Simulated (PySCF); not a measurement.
Stepwise substitution at one centre (In N(CH3)2-H). Isolated molecules, 0 K electronic values unless said otherwise. One relaxed conformer stands for each flexible species; it need not be the lowest. Strings in code marks are SMILES.

The four lowest singlet excitations (Tamm–Dancoff). Method: PySCF 2.14.0 with CAM-B3LYP-D3(BJ)/def2-TZVP // CAM-B3LYP-D3(BJ)/def2-SVP. Excitations are Tamm–Dancoff values on a coarser integration grid. The basis has no diffuse functions, so Rydberg states are missing or too high.

| state | energy (eV) | wavelength (nm) | oscillator strength |
|---|---|---|---|
| S1 | 4.37 | 284 | 0.153 |
| S2 | 5.18 | 239 | 0.013 |
| S3 | 5.80 | 214 | 0.000 |
| S4 | 5.92 | 209 | 0.002 |

Task: Name which member gives these states.
A) `C[N](C)[In]([N](C)C)[N](C)C`
B) `C[N](C)[InH2]`
C) `C[N](C)[InH][N](C)C` (C–N–In–N torsion -170°, N–In–N–C torsion 9°)

Result: B, `C[N](C)[InH2]`
